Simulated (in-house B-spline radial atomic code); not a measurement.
How numerical settings move a run on Th3+, [Rn] 5f1. Computed with a B-spline radial code for spherical atoms: Dirac-Kohn-Sham PBE, spherical fractional occupations, Fermi nucleus of rms radius 5.7848 fm.

Command:
```bash
python run_scf.py task.json out
```
Settings of the sound reference run:
```
Z                90
electrons        87
configuration    [Rn] 5f1
hamiltonian      dirac
method           pbe,pbe
spin_polarised   False
nucleus          fermi
rms_radius       5.7848
mass_number      232
atomic_mass      232.0381
speed_of_light   137.036
knot_spacing     0.22
spline_order     8
gauss_points     12
box_radius       16.22
max_iterations   70
damping          0.5
damped_steps     3
diis_vectors     10
tolerance        1e-08
start            Thomas-Fermi
```

Time taken, with all properties: 1.8 s on 1 thread of Arm Neoverse V1, with other jobs on the host.

It converges in 10 iterations to -26520.799465 hartree, with 5f7/2 at -22.2499 eV. The other runs change the listed settings, some to values that make no sense; their results aren't properties of the atom or ion. Radii are in bohr (the nuclear one in fm), a minus after a letter asks for a j subshell, and «unchanged» means within 1e-8 hartree. The run stops when the residual is below 10 × tolerance × max(1, Z/10), or a noise floor if that is larger, and the energy moves by less than 1e-8 × √|E| hartree; so very loose and very tight tolerances often act alike.

```tsv
changed settings	outcome
tolerance = 1e-06	converged in 9 iterations, energy unchanged, 5f7/2 level -1.5e-04 eV
damping = 0	converged in 10 iterations, energy unchanged, 5f7/2 level +2.3e-06 eV
knot_spacing = 2, box_radius = 2.43, max_iterations = 60	converged in 9 iterations, energy +8.70e+02 hartree from the reference, 5f7/2 level +2.4e+01 eV (the program warns: 5f7/2 has a positive eigenvalue: unbound, held by the box; 5f5/2 has a positive eigenvalue: unbound, held by the box)
max_iterations = 3	not converged after 3 iterations, last residual 5.1e-02, last energy +8.20e-02 hartree from the reference
tolerance = 1e-13	converged in 10 iterations, energy unchanged
box_radius = 4.87, first_knot = 1.11e-06, max_iterations = 75, damped_steps = 0	converged in 8 iterations, energy +1.17e-02 hartree from the reference, 5f7/2 level +3.4e-01 eV (the program warns: 5f7/2 reaches the box edge; 6s1/2 reaches the box edge)
gauss_points = 8, box_radius = 8.11, max_iterations = 8, start = bare nucleus	not converged after 8 iterations, last residual 4.8e-03, last energy +6.02e-04 hartree from the reference
damping = 0.2	converged in 9 iterations, energy unchanged, 5f7/2 level +4.0e-05 eV
knot_spacing = 1, max_iterations = 100, damping = 0.95, start = bare nucleus	converged in 10 iterations, energy +2.49e+02 hartree from the reference, 5f7/2 level -1.2e+01 eV (the program warns: 5f7/2 reaches the box edge; 2s1/2 reaches the box edge)
electrons = 88, configuration = [Rn] 5f1 3f1, max_iterations = 100	stopped with error: there is no 3f shell
method = scan,scan	stopped with error: meta-GGAs are not served with the Dirac Hamiltonian
max_iterations = 2	not converged after 2 iterations, last residual 2.2e-01, last energy +1.05e+00 hartree from the reference
```

Question: What happens with spline_order = 3, max_iterations = 75, damping = 0.2, damped_steps = 1, diis_vectors = 0?

Answer: Converged in 26 iterations, energy +1.11e+00 hartree from the reference, 5f7/2 level -7.9e-02 eV.

Question: What happens with max_iterations = 8?

Answer: Not converged after 8 iterations, last residual 4.3e-05, last energy +6.50e-08 hartree from the reference.

Question: What happens with electrons = 90, configuration = [Rn] 5f1 7s3, max_iterations = 100?

Answer: Stopped with error: shell 7s holds at most 2 electrons.

Question: What happens with max_iterations = 5?

Answer: Not converged after 5 iterations, last residual 7.0e-03, last energy +1.46e-03 hartree from the reference.
